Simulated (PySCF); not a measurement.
Isomers of C7H10Si, mass 122.055 u with the commonest isotopes. Theory: PBE0/def2-SVPD in PySCF (dipole) on a GFN2-xTB geometry, gas phase. One conformer each, none proved a minimum here; rigid rotors.

Problem. Order these by radius of gyration √(Σ m r²/M), largest first.
A. `[CH:1]#[C:2][C@@:3]1([CH:4]=[CH2:5])[SiH2:6][C@@H:7]1[CH3:8]` with C2–C3–C4–C5 10°
B. `[CH:1]#[C:2][C@@H:3]1[CH2:4][CH2:5][Si@H:6]1[CH:7]=[CH2:8]` with C5–Si6–C7–C8 -138°, C2–C3–C4–C5 -135°, C3–C4–C5–Si6 13°, C4–C5–Si6–C7 -123°, C2–C3–Si6–C5 130°
C. `Cc1ccccc1[SiH3]`

Solution. B (2.239 Å), C (2.064 Å), A (2.041 Å).

Problem. Order these by dipole moment, smallest first.
A. `Cc1ccccc1[SiH3]`
B. `[CH:1]#[C:2][C@@:3]1([CH:4]=[CH2:5])[SiH2:6][C@@H:7]1[CH3:8]` with C2–C3–C4–C5 10°
C. `[CH:1]#[C:2][C@@H:3]1[CH2:4][CH2:5][Si@H:6]1[CH:7]=[CH2:8]` with C5–Si6–C7–C8 -138°, C2–C3–C4–C5 -135°, C3–C4–C5–Si6 13°, C4–C5–Si6–C7 -123°, C2–C3–Si6–C5 130°

Solution. A (0.70 D), B (1.53 D), C (1.68 D).

Problem. Order these by rotational constant A, largest first.
A. `[CH:1]#[C:2][C@@:3]1([CH:4]=[CH2:5])[SiH2:6][C@@H:7]1[CH3:8]` with C2–C3–C4–C5 10°
B. `[CH:1]#[C:2][C@@H:3]1[CH2:4][CH2:5][Si@H:6]1[CH:7]=[CH2:8]` with C5–Si6–C7–C8 -138°, C2–C3–C4–C5 -135°, C3–C4–C5–Si6 13°, C4–C5–Si6–C7 -123°, C2–C3–Si6–C5 130°
C. `CC1=CC=CC=C1[SiH3]`

Solution. C (2813 MHz), B (2655 MHz), A (2029 MHz).

```tsv
SMILES	point group	Ia (u·Å²)	Ib (u·Å²)	Ic (u·Å²)	κ	μa (D)	μb (D)	μc (D)
Cc1ccccc1[SiH3]	Cs	179.66	344.53	515.32	-0.47	0.54	0.45	0.00
C#C[C@@H]1CC[Si@H]1C=C	C1	190.37	449.29	583.92	-0.71	1.54	0.61	0.29
C#C[C@@]1(C=C)[SiH2][C@@H]1C	C1	249.14	347.00	420.47	-0.38	1.51	0.17	0.21
```

Timing: 3 timed runs behind this (TDDFT PBE0/def2-SVPD; inputs of 18 atoms) took 25 to 95 s of wall time each, on one thread of various AMD EPYC and Arm Neoverse processors. The hosts were shared with other jobs, which can slow a run.
